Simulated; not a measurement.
Program: an electronic-structure code.

The input (input.yaml):

```yaml
crystal:
  lattice:
    - [7.67918, 0.0, 0.0]
    - [3.83959, 6.650365, 0.0]
    - [0.0, 0.0, 19.578765]
  atoms:
    - { symbol: H, position: [0.1666667, 0.1666667, 0.0510757] }
    - { symbol: H, position: [0.6666667, 0.1666667, 0.0510757] }
    - { symbol: H, position: [0.1666667, 0.6666667, 0.0510757] }
    - { symbol: H, position: [0.6666667, 0.6666667, 0.0510757] }
    - { symbol: Si, position: [0.1666667, 0.1666667, 0.1276894] }
    - { symbol: Si, position: [0.6666667, 0.1666667, 0.1276894] }
    - { symbol: Si, position: [0.1666667, 0.6666667, 0.1276894] }
    - { symbol: Si, position: [0.6666667, 0.6666667, 0.1276894] }
    - { symbol: Si, position: [-0.16669356, 0.33345962, 0.16645279] }
    - { symbol: Si, position: [0.33330194, 0.33337422, 0.16624048] }
    - { symbol: Si, position: [-0.16666775, 0.8332072, 0.16642916] }
    - { symbol: Si, position: [0.33342603, 0.83327042, 0.1664972] }
    - { symbol: Si, position: [-0.17073537, 0.34186725, 0.28714377] }
    - { symbol: Si, position: [0.33372112, 0.33305718, 0.28615631] }
    - { symbol: Si, position: [-0.17081712, 0.82885353, 0.28709747] }
    - { symbol: Si, position: [0.34216165, 0.82896195, 0.28722901] }
    - { symbol: Si, position: [0.00014836, -0.00013238, 0.30196839] }
    - { symbol: Si, position: [0.49840648, 0.00365034, 0.32857855] }
    - { symbol: Si, position: [0.00419801, 0.49788571, 0.32845806] }
    - { symbol: Si, position: [0.49836388, 0.49792194, 0.3285031] }
    - { symbol: Cl, position: [0.49610734, 0.00813857, 0.43269547] }
    - { symbol: Cl, position: [0.00823688, 0.49584888, 0.43258852] }
    - { symbol: Cl, position: [0.49602691, 0.49587145, 0.43254766] }
    - { symbol: Cl, position: [0.33512812, 0.3296197, 0.56364861] }
basis:
  ecutwfc: 500.0
kpoints:
  mp_grid: { grid: [2, 2, 1] }
hamiltonian:
  xc: r2scan
  pseudopotentials: { kind: paw, paw: { folder: soft_1 } }
scf:
  occupations: { method: fermi_dirac, width: 0.02 }
  lower_state_search: "off"
  max_iter: 58
neb:
  images: 3
  f_tol: 0.05
  max_iterations: 8
  order_check: false
  max_displacement: 0.5
  optimiser: fire
  constraints: [{ sites: [0, 1, 2, 3, 4, 5, 6, 7] }]
  final_atoms:
    - { symbol: H, position: [0.16666666, 0.16666666, 0.05107574] }
    - { symbol: H, position: [0.66666664, 0.16666666, 0.05107574] }
    - { symbol: H, position: [0.16666666, 0.66666663, 0.05107574] }
    - { symbol: H, position: [0.66666664, 0.66666663, 0.05107574] }
    - { symbol: Si, position: [0.16666666, 0.16666666, 0.12768936] }
    - { symbol: Si, position: [0.66666664, 0.16666666, 0.12768936] }
    - { symbol: Si, position: [0.16666666, 0.66666663, 0.12768936] }
    - { symbol: Si, position: [0.66666664, 0.66666663, 0.12768936] }
    - { symbol: Si, position: [-0.16664847, 0.33330304, 0.16637408] }
    - { symbol: Si, position: [0.33333835, 0.33332223, 0.16632516] }
    - { symbol: Si, position: [-0.16664888, 0.83334765, 0.16637609] }
    - { symbol: Si, position: [0.33329803, 0.83335183, 0.1663769] }
    - { symbol: Si, position: [-0.16665976, 0.33332738, 0.28650695] }
    - { symbol: Si, position: [0.33337573, 0.33328179, 0.28640872] }
    - { symbol: Si, position: [-0.16660072, 0.83331809, 0.28650992] }
    - { symbol: Si, position: [0.33327212, 0.83332536, 0.28651098] }
    - { symbol: Si, position: [-2.415e-05, 3.727e-05, 0.32577605] }
    - { symbol: Si, position: [0.50002174, -4.564e-05, 0.32561302] }
    - { symbol: Si, position: [8.457e-05, 0.49994859, 0.32563169] }
    - { symbol: Si, position: [0.49998252, 0.49996311, 0.32563807] }
    - { symbol: Cl, position: [0.49992929, 0.00015965, 0.43101121] }
    - { symbol: Cl, position: [0.00044356, 0.49974194, 0.43103559] }
    - { symbol: Cl, position: [0.49985424, 0.4997633, 0.43104226] }
    - { symbol: Cl, position: [0.99998346, 3.337e-05, 0.43120137] }
  n_images: 5
```

Run as:

```bash
$ dft run input.yaml --threads 4 --pin off --max-ram 10240MiB --backend cpu --events-out ev --progress --plain --runs-dir out
```

What does the program answer?

The input was rejected before any iteration.

```
Error: YAML parse error: error: line 75 column 3: unknown field `n_images`, expected one of images, spring, climbing, order_check, relax_end_points, f_tol, exx_force_gate, max_iterations, max_displacement, density_extrapolation, optimiser, initial_path, freeze_fraction, magnetization_jump, magnetization_bend, levels_near_fermi, parallel_images, constraints, final_atoms
  --> <input>:75:3
   |
73 |     - { symbol: Cl, position: [0.49985424, 0.4997633, 0.43104226] }
74 |     - { symbol: Cl, position: [0.99998346, 3.337e-05, 0.43120137] }
75 |   n_images: 5
   |   ^ unknown field `n_images`, expected one of images, spring, climbing, order_check, relax_end_points, f_tol, exx_force_gate, max_iterations, max_displacement, density_extrapolation, optimiser, initial_path, freeze_fraction, magnetization_jump, magnetization_bend, levels_near_fermi, parallel_images, constraints, final_atoms
76 | checkpoint: { write: ck, compress: false, write_wavefunctions: fals…
```

Timing: the r2SCAN path search behind this (24 atoms in its input) lasted 0.02 s of wall time on 4 threads of Arm Neoverse V1. The host was shared, so the time is rough. The program was a development build.
